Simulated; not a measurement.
Reactions of C$_{4}$H$_{7}$ClO, SMILES `CC(Cl)=CCO`.

Program: an electronic-structure code. Geometries: PBE0-D4/def2-TZVP. ΔE: electronic, gas phase. CCSD(T)/CBS is the MP2 limit (def2-TZVPP, def2-QZVPP) plus CCSD(T) − MP2 in def2-TZVPP, frozen cores. This one scheme is used for every species. Double bonds are as drawn, so ΔE can hold a change between cis and trans. Triplets are unrestricted, without spin–orbit coupling. Elements past krypton have def2 core potentials. For Y outer-core shells are correlated without core-valence functions, which leaves a few kJ/mol of doubt a bond. Each species was taken in one conformer, which may not be the lowest. Close contacts that the SMILES don't draw, and that count in the energies: O···B 1.66 Å in `BC(O)O`; O···B 1.65 Å in `BC(O)OC`.

```
                                                                    reaction  CCSD/CBS(def2) (kcal/mol)  MP2/CBS(def2) (kcal/mol)  CCSD(T)/CBS(def2) (kcal/mol)
                                               `C/C(Cl)=C/CO` → `C=C(Cl)OCC`                        8.3                       9.2                           8.2
                          `C/C(Cl)=C/CO` → `[CH2]` (triplet) + `C/C(Cl)=C\O`                      101.3                     106.9                         103.8
                                 `C/C(Cl)=C/CO` + H₂S → `OC/C=C(/S)Cl` + CH₄                        6.2                       4.3                           5.4
`C/C(Cl)=C/CO` + `[NH2][Y]([NH2])[OH]` → `C[O][Y]([NH2])[NH2]` + `OC/C=C/Cl`                       17.6                      20.2                          18.0
                         `C/C(Cl)=C/CO` + `BC(O)O` → `BC(O)OC` + `OC/C=C/Cl`                       13.8                      15.8                          14.0
                                 `C/C(Cl)=C/CO` + H–F → `C/C(Cl)=C/CF` + H₂O                       -0.3                       1.0                           0.1
                                               `C/C(Cl)=C/CO` → `C=CC(Cl)OC`                        9.9                      11.6                           9.9
                                     `C/C(Cl)=C/CO` + H₂ → `OC/C=C/Cl` + CH₄                      -12.7                      -9.9                         -11.5
                            `C/C(Cl)=C/CO` → `[CH2]` (triplet) + `OC/C=C/Cl`                      105.8                     112.6                         108.7
                                             `C/C(Cl)=C/CO` → `C/C(O)=C/CCl`                       -5.1                      -4.7                          -5.0
```

Largest T1 diagnostic: 0.013, for `C[O][Y]([NH2])[NH2]`.

Wall times of runs on species here (2 to 13 atoms): PBE0-D4/def2-TZVPP single point (18 runs), 0.05 to 15 s each on 2 to 4 threads, plus one NVIDIA H100 GPU for 4 of the runs; CCSD(T)/def2-TZVPP single point (18 runs), 0.1 s to 13 min each on 2 to 4 threads, plus one NVIDIA H100 GPU for 4 of the runs; MP2/def2-QZVPP single point (12 runs), 8 to 82 s each on 2 to 4 threads, plus one NVIDIA H100 GPU for 4 of the runs; PBE0-D4/def2-TZVP vibrational analysis (12 runs), 0.15 s to 7 min each on 2 to 4 threads. They ran on various AMD EPYC, Arm Neoverse and Intel Xeon processors (where recorded). Some hosts and some GPUs were shared with other jobs. The program was a development build.
